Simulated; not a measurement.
Coulomb parameter of the 6d shell of the seaborgium ion Sg2+ in the model configuration [Rn] 5f14 6d2 7s1 7p1, as a second difference U = [E(n + 0.25) + E(n - 0.25) - 2 E(n)] / (0.25)^2 with all orbitals relaxed. "Bare": the charge of the atom changes with n. "Screened": the 7p shell takes up the change at fixed total charge, which measures U(6d,6d) + U(7p,7p) - 2 U(6d,7p). All-electron calculation, scalar-relativistic Kohn-Sham, PBE, spin-unpolarised, spherical densities, finite nucleus; Fermi nuclear charge, rms radius 5.97 fm (estimated from 0.836 A^(1/3) + 0.57 fm). Program: a radial shooting solver on a logarithmic mesh with Libxc functionals. Estimate both.

Answer. U(bare) = 10.030 eV, U(screened by 7p) = 1.335 eV, against the Slater integral F0(6d,6d) = 12.335 eV with frozen orbitals.

Timing: 5 timed runs behind this needed 0.15 to 0.19 s of wall time each (median 0.16 s), on one thread (processor not recorded).
